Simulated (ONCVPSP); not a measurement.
**Logarithmic derivatives: plutonium, ONCV**

plutonium (Pu), optimised norm-conserving Vanderbilt (ONCV), made with ONCVPSP 4.0.1 (PBE, scalar-relativistic). Core [Xe] 4f14 5d10, reference 5f5 6s2 6p6 6d1 7s2. Waves: 6s+7s: rc 2.30 bohr, ncon 4, nbas 8, qcut 4.2 1/bohr, 2 projectors; 6p: rc 1.85 bohr, ncon 4, nbas 7, qcut 5.2 1/bohr, 3 projectors, debl 2.3 Ha; 6d: rc 2.90 bohr, ncon 3, nbas 7, qcut 3.9 1/bohr, 2 projectors, debl 2.8 Ha; 5f: rc 1.15 bohr, ncon 4, nbas 7, qcut 9.1 1/bohr, 3 projectors, debl 0.6 Ha. Local part: polynomial inside 0.95 bohr (lpopt 5, dvloc0 4 Ha). Core correction: none.

The phase is arctan(r·R′/R) of the radial function R(r), unwrapped; energies in Ha, scanned from -3 to 5 Ha. A pole is an energy at which the radial function vanishes at the test radius. The pseudo phase is shifted by a multiple of π to meet the all-electron one at the reference energy, and phase errors are pseudo minus all-electron; the curves can meet again beyond the range given. Levels narrower than the energy grid can be missing from the lists of poles.

Q: For each channel, where are the poles, and over which energies does the pseudopotential scatter like the atom?

A:

```tsv
channel	radius (bohr)	reference energy (Ha)	poles, all-electron	poles, pseudo	unbroken range about the reference energy with phases within 0.05 rad	phase error 1 Ha above the reference energy (rad)
s	2.34	-0.16	-1.72, 3.37	-1.72, 2.88	below 3.0	-0.007
p	1.87	-0.91	0.81	0.81	the whole range	-0.000
d	2.95	-0.08	0.44, 3.56	0.44, 1.55, 3.56	below 1.3	-0.004
f	1.17	-0.19	3.46	3.46	the whole range	-0.000
```

Note: ghosts flagged at negative energy: s at -300.6 eV, f at -1210.0 eV; GHOST(+) flagged for p at 4.9 eV, d at 42.1 eV. A true bound ghost makes a file unfit for plane-wave use.

Phases in the f channel:

| E (Ha) | all-electron | pseudo |
| --- | --- | --- |
| -2.98 | 0.797 | 0.797 |
| -2.76 | 0.724 | 0.724 |
| -2.54 | 0.636 | 0.636 |
| -2.32 | 0.530 | 0.530 |
| -2.10 | 0.402 | 0.402 |
| -1.88 | 0.251 | 0.251 |
| -1.66 | 0.076 | 0.076 |
| -1.44 | -0.114 | -0.114 |
| -1.22 | -0.308 | -0.308 |
| -1.00 | -0.492 | -0.492 |
| -0.78 | -0.657 | -0.657 |
| -0.56 | -0.798 | -0.798 |
| -0.34 | -0.916 | -0.916 |
| -0.12 | -1.014 | -1.014 |
| 0.10 | -1.095 | -1.095 |
| 0.32 | -1.163 | -1.163 |
| 0.54 | -1.221 | -1.221 |
| 0.76 | -1.270 | -1.270 |
| 0.98 | -1.312 | -1.312 |
| 1.20 | -1.348 | -1.348 |
| 1.42 | -1.381 | -1.381 |
| 1.64 | -1.409 | -1.409 |
| 1.86 | -1.435 | -1.435 |
| 2.08 | -1.459 | -1.459 |
| 2.30 | -1.480 | -1.480 |
| 2.52 | -1.500 | -1.500 |
| 2.74 | -1.518 | -1.518 |
| 2.96 | -1.535 | -1.535 |
| 3.18 | -1.551 | -1.551 |
| 3.40 | -1.567 | -1.567 |
| 3.62 | -1.581 | -1.581 |
| 3.84 | -1.595 | -1.595 |
| 4.06 | -1.609 | -1.609 |
| 4.28 | -1.623 | -1.623 |
| 4.50 | -1.636 | -1.636 |
| 4.72 | -1.649 | -1.649 |
| 4.94 | -1.663 | -1.663 |

The phases are scanned on a grid, which can step over a narrow ghost, so a range of agreement may be shorter than given.

Cost: the ONCVPSP run behind this took 7.5 s of wall time on one thread (processor not recorded).
